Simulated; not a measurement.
Mc, 115 electrons, occupied as [Rn] 5f14 6d10 7s2 7p3 (a chosen configuration; the ground configuration is not known). Calculated with a radial shooting solver on a logarithmic mesh with Libxc functionals: Dirac Kohn-Sham, PBE, spin-unpolarised, spherical densities, finite nucleus; open shells are shared between the two j in proportion to 2j + 1; Fermi nuclear charge, rms radius 6.1 fm (estimated from 0.836 A^(1/3) + 0.57 fm).

Normalised radial functions P(r) = r R(r) (large component), r in bohr:

| r | 6d5/2 | 7p1/2 |
|---|---|---|
| 0.001888 | 0.0001 | 0.0299 |
| 0.003076 | 0.0004 | 0.0424 |
| 0.005011 | 0.0016 | 0.0597 |
| 0.008162 | 0.0060 | 0.0803 |
| 0.0133 | 0.0200 | 0.0942 |
| 0.02166 | 0.0597 | 0.0739 |
| 0.03529 | 0.1444 | -0.0133 |
| 0.05749 | 0.2403 | -0.1198 |
| 0.0929 | 0.1591 | -0.0494 |
| 0.1513 | -0.2156 | 0.1652 |
| 0.2465 | -0.2246 | -0.0380 |
| 0.4016 | 0.4164 | -0.1971 |
| 0.6543 | 0.0938 | 0.3115 |
| 1.066 | -0.8428 | 0.0301 |
| 1.736 | -0.7616 | -0.6641 |
| 2.829 | -0.2510 | -0.5947 |
| 4.608 | -0.0314 | -0.2041 |
| 7.507 | -0.0010 | -0.0248 |
| 12.23 | 0.0000 | -0.0006 |

6d5/2: eigenvalue -19.317 eV, 3 radial nodes at r = 0.117, 0.295, 0.684 bohr, <r> = 1.52 bohr, 90 % of the charge inside 2.26 bohr. 7p1/2: eigenvalue -8.523 eV, 5 radial nodes at r = 0.0334, 0.103, 0.236, 0.493, 1.09 bohr, <r> = 2.50 bohr, 90 % of the charge inside 3.72 bohr.

Run time: the calculation behind this took 0.2 s of wall time on one thread (processor not recorded).
